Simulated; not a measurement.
Gas-phase electronic energies from the program, PBE0-D4/def2-TZVP geometries. CCSD(T)/CBS adds triple-zeta CCSD(T) − MP2 to the extrapolated MP2 energy (def2 sets, frozen cores). For Br, Ge, Se outer-core shells are correlated without core-valence functions, which leaves a few kJ/mol of doubt a bond. Scalar relativity is left out up to krypton. One conformer a species, not always the lowest.

Reaction (ligand exchange at a Ge–Br bond): `[F][GeH2][Br]` + `C[SeH]` → `C[Se][GeH2][F]` + HBr

| species | CCSD(T)/CBS(def2) energy (Eh) |
| --- | --- |
| `[F][GeH2][Br]` | -4750.49448 |
| `C[SeH]` | -2441.15625 |
| `C[Se][GeH2][F]` | -4617.72550 |
| HBr | -2573.91920 |

Q: Work out ΔE.

A: ΔE = (-4617.72550) + (-2573.91920) − (-4750.49448) − (-2441.15625) = 0.00603 Eh = +15.8 kJ/mol.

Q: What do rigid-rotor, harmonic-oscillator terms from PBE0-D4/def2-TZVP frequencies (298.15 K, 1 bar) make of the CCSD(T)/CBS value? (An estimate is asked.)

A: Computed: ΔZPE = -3.6 kJ/mol, ΔH = +15.2 kJ/mol, ΔS = -13 J/(mol·K), ΔG = +19.1 kJ/mol.

Largest T1 diagnostic among the species: 0.011.

From BLYP to BHLYP (50 % exact exchange), in def2-TZVPP and without D4, ΔE moves by +5.1 kJ/mol. The D4 term adds −5.1 kJ/mol with B3LYP and −3.0 kJ/mol with PBE0; it sums over pairs of atoms, weighted by their polarisabilities, and B3LYP, whose exchange is more repulsive, gets the larger term. In def2-TZVPP, CCSD(T) changes the Hartree–Fock value by −16.1 kJ/mol (the triples alone add −2.3 kJ/mol) and MP2 changes it by −17.0 kJ/mol.

B3LYP here is the variant with VWN-RPA as its local correlation; programs differ in this.

Wall-clock times of runs on species here (2 to 9 atoms): PBE0-D4/def2-TZVPP single point (4 runs), 0.5 to 2.9 s each; PBE0-D4/def2-TZVP relaxation (4 runs), 2.5 to 24 s each; CCSD(T)/def2-TZVPP single point (4 runs), 0.89 to 93 s each; PBE0-D4/def2-TZVP vibrational analysis (4 runs), 3.5 to 93 s each. They ran on 2 to 4 threads of AMD EPYC 7R13 or Intel Xeon Platinum 8581C (where recorded). Some hosts were shared with other jobs. The program was a development build.
